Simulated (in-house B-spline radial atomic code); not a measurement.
Orbital energies and mean radii along the 72-electron series, configuration 1s2 2s2 2p6 3s2 3p6 3d10 4s2 4p6 4d10 4f14 5s2 5p6 5d3/2(4). The effective charge is n√(-2ε), a non-relativistic measure. Computed with a radial B-spline atomic code at the basis-set limit: Dirac-Hartree-Fock, jj configuration that fills j = l - 1/2 first, finite nuclei.

```csv
ion,Z,energy of 4d3/2 (Eh),mean radius of 4d3/2 (bohr),energy of 4f5/2 (Eh),mean radius of 4f5/2 (bohr),effective charge of 4d3/2
Hg8+,80,-19.539,0.4408,-9.198,0.47417,25.005
Tl9+,81,-21.272,0.43147,-10.6,0.45942,26.09
Pb10+,82,-23.08,0.42247,-12.074,0.44573,27.176
Bi11+,83,-24.963,0.41381,-13.62,0.43298,28.263
Po12+,84,-26.92,0.40545,-15.236,0.42106,29.35
At13+,85,-28.95,0.3974,-16.922,0.40988,30.437
Rn14+,86,-31.052,0.38963,-18.676,0.39935,31.522
Fr15+,87,?,?,?,?,?
Ra16+,88,-35.471,0.37489,-22.389,0.38004,33.691
Ac17+,89,-37.787,0.3679,-24.346,0.37116,34.774
Th18+,90,-40.175,0.36115,-26.369,0.36272,35.855
Pa19+,91,-42.632,0.35462,-28.459,0.35469,36.935
U20+,92,?,?,?,?,?
Np21+,93,?,?,?,?,?
Pu22+,94,-50.425,0.33627,-35.123,0.33278,40.17
Am23+,95,-53.163,0.33054,-37.474,0.32612,41.246
Cm24+,96,-55.97,0.32499,-39.891,0.31973,42.321
Bk25+,97,-58.848,0.3196,-42.372,0.31361,43.395
```

Problem. Fill in the row of Fr15+.

Solution. energy of 4d3/2 (Eh): -33.226; mean radius of 4d3/2 (bohr): 0.38213; energy of 4f5/2 (Eh): -20.499; mean radius of 4f5/2 (bohr): 0.38943; effective charge of 4d3/2: 32.607.

Problem. Fill in the row of U20+.

Solution. energy of 4d3/2 (Eh): -45.16; mean radius of 4d3/2 (bohr): 0.3483; energy of 4f5/2 (Eh): -30.615; mean radius of 4f5/2 (bohr): 0.34704; effective charge of 4d3/2: 38.015.

Problem. Fill in the row of Np21+.

Solution. energy of 4d3/2 (Eh): -47.757; mean radius of 4d3/2 (bohr): 0.34219; energy of 4f5/2 (Eh): -32.836; mean radius of 4f5/2 (bohr): 0.33975; effective charge of 4d3/2: 39.093.

Problem. How does the screening of 4d3/2 change?

Solution. Z less the effective charge goes from 54.99 at Z = 80 to 53.60 at Z = 97; as the effective charge is taken from the energy by the non-relativistic formula, relativistic binding enters this too.

Timing: 18 timed runs behind this took 0.78 to 1.6 s of wall time each (median 1.1 s), on one thread (processor not recorded).
